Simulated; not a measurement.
Start from `BNCOC=C` and change one atom or group to get `C=COCOC`.

PBE0-D4/def2-TZVP geometries, multiplicity 1. Each molecule was computed in one conformer, which needn't be the lowest.

```
                                        property  `BNCOC=C`
               LUMO energy (PBE/def2-TZVPP) / eV      -1.08
size of the dipole moment (B3LYP/def2-TZVPP) / D       1.53
         HOMO–LUMO gap (ωB97M-V/def2-TZVPP) / eV      10.93
             LUMO energy (B3LYP/def2-TZVPP) / eV      -0.33
               HOMO energy (PBE/def2-TZVPP) / eV      -5.74
             HOMO energy (B3LYP/def2-TZVPP) / eV      -6.71
```

(1) What does the change do to each property? (An estimate is asked.)

## Answers

(1) Computed: 
```csv
property,`C=COCOC`,shift
LUMO energy (PBE/def2-TZVPP) / eV,-0.37,0.71
size of the dipole moment (B3LYP/def2-TZVPP) / D,0.95,-0.58
HOMO–LUMO gap (ωB97M-V/def2-TZVPP) / eV,11.67,0.74
LUMO energy (B3LYP/def2-TZVPP) / eV,0.38,0.71
HOMO energy (PBE/def2-TZVPP) / eV,-5.54,0.20
HOMO energy (B3LYP/def2-TZVPP) / eV,-6.52,0.19
```

With PBE0 the HOMO rises by 0.19 eV and the LUMO rises by 0.74 eV, so the gap widens by about 0.55 eV. PBE moves the HOMO by 0.20 eV and ωB97M-V by 0.19 eV. Dipoles are sizes alone; their direction can turn.

B3LYP here is the variant with VWN-RPA as its local correlation; programs differ in this.

Positive LUMOs are unbound, so they and the gaps depend on the basis.

Wall times of runs on species here (14 atoms): PBE0-D4/def2-TZVPP single point (2 runs), 2.5 to 2.7 s each on 2 to 4 threads, plus one NVIDIA H100 GPU for one of the runs; PBE0-D4/def2-TZVP relaxation (2 runs), 10 to 20 s each on 2 to 4 threads, plus one NVIDIA H100 GPU for one of the runs. They ran on AMD EPYC 7R13 or Intel Xeon Platinum 8488C. The hosts and some GPUs were shared with other jobs. The program was a development build.
